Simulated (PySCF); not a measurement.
Compound: InI₃.
Cartesian coordinates in Å at the PBE0-D3(BJ)/def2-SVP level; atoms count from 1:
```
atom  x, y, z in Å
In1    0.0123   -0.0226   -0.0082
I2     2.6669    0.0012    0.0241
I3    -1.3185    2.2733   -0.0557
I4    -1.2773   -2.3423    0.0094
```

The closed-shell ground state was solved at several levels (PySCF, density fitting, gas phase). Atoms past krypton carry effective core potentials; spin–orbit coupling is left out.

```csv
level,basis functions,HOMO (eV),LUMO (eV),gap (eV),dipole (D)
"B3LYP/pcSseg-1 (def2-TZVP on I, def2-TZVP on In)",200,-7.58,-3.38,4.20,0.05
CAM-B3LYP/def2-SVPD,137,-9.05,-2.38,6.67,0.05
```

Question: Estimate the row for PBE0/pcSseg-1 (def2-TZVP on I, def2-TZVP on In), a basis of 200 functions; the other rows only guide the guess.

Answer: HOMO -7.85 eV, LUMO -3.14 eV, gap 4.71 eV, dipole 0.05 D.

Question: Over all these levels, which gives the widest orbital gap and which the narrowest?

Answer: CAM-B3LYP/def2-SVPD (range-separated hybrid) has the widest, 6.67 eV, and B3LYP/pcSseg-1 (def2-TZVP on I, def2-TZVP on In) (global hybrid, 20 % exact exchange) the narrowest, 4.20 eV. Functional and basis both differ between the two, so the spread mixes both effects.

Question: How far do the dipole and the HOMO energy spread over the levels?

Answer: The dipole runs from 0.05 to 0.05 D (mean 0.05 D) and the HOMO from -9.05 to -7.58 eV.

Timing: 3 timed runs behind this (inputs of 4 atoms) took 62 s to 3.7 min of wall time each, on one thread of Intel Xeon at 2.5 GHz. Of these: TDDFT CAM-B3LYP/def2-SVPD, 3.7 min. The hosts were shared, so the times are rough.
